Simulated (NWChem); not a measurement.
System: C2H4BNO2; SMILES NB1OC=CO1

```xyz
10

N      0.0000     0.0000    -2.0777
B      0.0000     0.0000    -0.6787
O      0.0000    -1.1396     0.1178
C      0.0000    -0.6699     1.4041
C      0.0000     0.6699     1.4041
O      0.0000     1.1396     0.1178
H      0.0000     0.8523    -2.6171
H      0.0000    -0.8523    -2.6171
H      0.0000    -1.3903     2.2189
H      0.0000     1.3903     2.2189
```
Atoms are numbered in this order, from 1.

Results from NWChem. Coordinates come from a PBE0/def2-SVP optimisation. B3LYP is NWChem's, with the RPA form of VWN correlation.

Question: Order these by “orbital gap (eV)”, lowest first: CAM-B3LYP/def2-TZVP; B3LYP/def2-TZVP; PW6B95/def2-TZVP; PBE/def2-TZVP.

Answer: PBE/def2-TZVP (4.96), B3LYP/def2-TZVP (6.56), PW6B95/def2-TZVP (7.15), CAM-B3LYP/def2-TZVP (9.21)
